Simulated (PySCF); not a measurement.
A homologous series of growing length: n-germane amino/cyano. Gas-phase values, no solvent. One relaxed conformer stands for each flexible species; it need not be the lowest. Strings in code marks are SMILES.

All values below come from PBE0-D4/def2-TZVP // PBE0-D3(BJ)/def2-SVP run with PySCF. 

```json
[
 {"n": "2", "species": "`[NH2][GeH2][GeH2][C]#N`", "HOMO (eV)": "-7.74"},
 {"n": "3", "species": "`N#[C][GeH2][GeH2][GeH2][NH2]`", "HOMO (eV)": "-7.64"},
 {"n": "4", "species": "`[GeH2]([GeH2][C]#N)[GeH2][GeH2][NH2]`", "HOMO (eV)": "-7.52"},
 {"n": "5", "species": "`N#[C][GeH2][GeH2][GeH2][GeH2][GeH2][NH2]`", "HOMO (eV)": "-7.42"}
]
```

Problem. Fit the HOMO to a + b/n by least squares and give the limit of the infinite chain.

Solution. a = -7.25 eV and b = -1.02 eV, with a largest residual of 0.05 eV. The limit a is a rough one, since such series level off at large n.
